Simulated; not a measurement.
Results of a calculation; reference values are marked as such.
Sr5+, configuration [Ar] 3d10 4s2 4p3 (the NIST ground configuration). Code: a radial shooting solver on a logarithmic mesh with Libxc functionals. Model: Dirac Kohn-Sham, PBE, spin-unpolarised, spherical densities, point nucleus; open shells fill j = l - 1/2 first.

Radial electron density D(r) = 4 pi r^2 rho(r):

r (bohr),D(r) (e/bohr)
0.003256,4.782
0.003701,5.912
0.004207,7.276
0.004819,9.019
0.005477,10.97
0.006225,13.26
0.007075,15.89
0.008042,18.89
0.00914,22.23
0.01047,26.10
0.0119,29.97
0.01353,33.92
0.01537,37.77
0.01747,41.32
0.01986,44.31
0.02257,46.49
0.02586,47.70
0.02939,47.69
0.0334,46.61
0.03796,44.72
0.04315,42.51
0.04904,40.61
0.05618,39.71
0.06386,40.52
0.07258,43.13
0.08249,47.23
0.09375,51.89
0.1066,55.77
0.1221,57.48
0.1387,55.88
0.1577,51.21
0.1792,44.70
0.2037,38.35
0.2315,34.23
0.2652,33.55
0.3015,35.94
0.3426,39.32
0.3894,41.26
0.4426,39.94
0.503,35.08
0.5717,27.83
0.655,19.72
0.7444,13.49
0.8461,9.427
0.9616,7.309
1.093,6.303
1.242,5.544
1.423,4.474
1.617,3.213
1.838,1.982
2.089,1.035
2.375,0.4514
2.699,0.1611
3.092,0.04202
3.514,0.009098
3.994,0.001478
4.54,0.0001742

D(r) has 3 maxima, at r = 0.0276, 0.122, 0.396 bohr, and minima at 0.0566, 0.253 bohr, inside which lie 2.08, 11.04 electrons.

The calculation behind this needed 0.14 s on one thread (processor not recorded).
